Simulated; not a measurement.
The numbers below are computed, except where a source is named.
Ac84+, configuration [He] 2s2 2p1.

Code: a radial shooting solver on a logarithmic mesh with Libxc functionals. Model: Dirac Kohn-Sham, PBEsol, spin-unpolarised, spherical densities, finite nucleus; open shells are shared between the two j in proportion to 2j + 1; Fermi nuclear charge, rms radius 5.6697 fm.

Energy parts (Ry):
total: -24243.6110
kinetic: 31718.4096
electron-nucleus: -56460.7876
Hartree: 696.2599
exchange-correlation: -197.4929

Orbitals (lengths in bohr, moments of r in powers of bohr; r(max) is where P^2 peaks):
1s1/2: occ. 2; eigenvalue (Ry) -8665.943; <r^4> 2.297e-07; <r^2> 0.0002855; r(max) 0.008606; small-component weight 1.18e-01
2s1/2: occ. 2; eigenvalue (Ry) -2157.301; <r^4> 0.00002755; <r^2> 0.003967; r(max) 0.04998; small-component weight 2.95e-02
2p1/2: occ. 0.333333; eigenvalue (Ry) -2132.868; <r^4> 0.00001529; <r^2> 0.002703; r(max) 0.03566; small-component weight 2.94e-02
2p3/2: occ. 0.666667; eigenvalue (Ry) -1871.227; <r^4> 0.00002659; <r^2> 0.003725; r(max) 0.04379; small-component weight 2.56e-02
3s1/2: occ. 0; eigenvalue (Ry) -912.5210; <r^4> 0.0006848; <r^2> 0.02154; r(max) 0.1319; small-component weight 1.24e-02
3p1/2: occ. 0; eigenvalue (Ry) -904.7184; <r^4> 0.0005376; <r^2> 0.01865; r(max) 0.1203; small-component weight 1.23e-02
3p3/2: occ. 0; eigenvalue (Ry) -828.3132; <r^4> 0.0007707; <r^2> 0.02257; r(max) 0.1340; small-component weight 1.12e-02

The highest occupied level is 2p3/2 at -25459 eV. The electron density at the nucleus is 4.624e+06 e/bohr^3. For comparison, the ionisation energy in NIST's Atomic Spectra Database is 29160 eV (theoretical). In exact Kohn-Sham theory the highest level is minus the ionisation energy, but local and semilocal functionals leave it too shallow, through self-interaction and a potential that decays too fast; potentials with the right tail come closer. The density falls to 0.001 e/bohr^3 at r = 0.24 bohr. Summed over all electrons, <r^2> = 0.01189 bohr^2, which gives a Langevin (diamagnetic) susceptibility term of -0.00942 x 10^-6 cm^3/mol.

Beside tabulated values, note that spin-unpolarised runs miss the spin-polarisation part of the exchange energy of open shells.

The run behind this took 0.06 s (wall time) on one thread (processor not recorded).
